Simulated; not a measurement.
`Sc1ccc(C#Cc2ccc(C#Cc3ccccc3)cc2)cc1`. Total charge 0; singlet. Geometry r2SCAN-D4/def2-SVP, basis def2-TZVP.

Cartesian coordinates in Å:
```
S -1.864 -9.604 -0.168
C -1.463 -7.885 -0.152
C -0.274 -7.366 -0.692
C -0.018 -5.999 -0.649
C -0.941 -5.104 -0.066
C -0.681 -3.705 -0.027
C -0.463 -2.500 -0.005
C -0.211 -1.100 0.019
C 0.439 -0.498 1.120
C 0.683 0.870 1.141
C 0.286 1.691 0.061
C 0.535 3.092 0.082
C 0.750 4.298 0.098
C 0.998 5.701 0.117
C 2.197 6.225 -0.415
C 2.435 7.599 -0.395
C 1.488 8.472 0.151
C 0.297 7.963 0.680
C 0.050 6.591 0.665
C -0.364 1.090 -1.040
C -0.607 -0.278 -1.060
C -2.132 -5.637 0.475
C -2.390 -7.002 0.432
H -0.744 -10.019 -0.799
H 0.460 -8.035 -1.150
H 0.910 -5.606 -1.072
H 0.750 -1.124 1.960
H 1.186 1.325 1.997
H 2.934 5.539 -0.840
H 3.367 7.991 -0.810
H 1.678 9.549 0.165
H -0.446 8.641 1.108
H -0.880 6.189 1.077
H -0.675 1.716 -1.879
H -1.111 -0.733 -1.917
H -2.860 -4.960 0.931
H -3.321 -7.390 0.856
```

| run | HOMO (eV) | LUMO (eV) |
| --- | --- | --- |
| A | -6.23 | -1.55 |
| B | -7.35 | -0.53 |
| C | -6.02 | -1.67 |
| D | -5.30 | -2.29 |
| E | -5.46 | -2.18 |
| F | -6.35 | -1.50 |

B3LYP takes the VWN-RPA correlation. Single mean-field runs in def2-TZVP are fitted with def2-universal-jkfit.

Question: The runs used B3LYP, CAM-B3LYP, PBE, PBE0, r2SCAN, r2SCAN0. Estimate which is which.

Answer: A PBE0 (25 % exact exchange); B CAM-B3LYP (range-separated); C B3LYP (20 % exact exchange); D PBE (0 % exact exchange); E r2SCAN (0 % exact exchange); F r2SCAN0 (25 % exact exchange). Exact exchange lowers occupied and raises empty levels; among semilocal functionals meta-GGAs tend to open the gap a little, and such runs are hard to tell apart. The gap grows from 3.01 eV (PBE) to 6.82 eV (CAM-B3LYP).

Timing: 6 timed runs behind this (inputs of 37 atoms) took 11 to 15 s of wall time each (median 12 s), on one NVIDIA H100 GPU, with 2 threads of AMD EPYC 7R13. Among them: r2SCAN-D4/def2-TZVP single point, 12 s. Launch command: `dft run in.yaml --threads 2 --pin off --events-out ev --progress --plain --max-ram 32768MiB --backend cuda --devices 0, --max-vram 18GiB`. The hosts and some GPUs were shared, so the times are rough. The program was a development build.
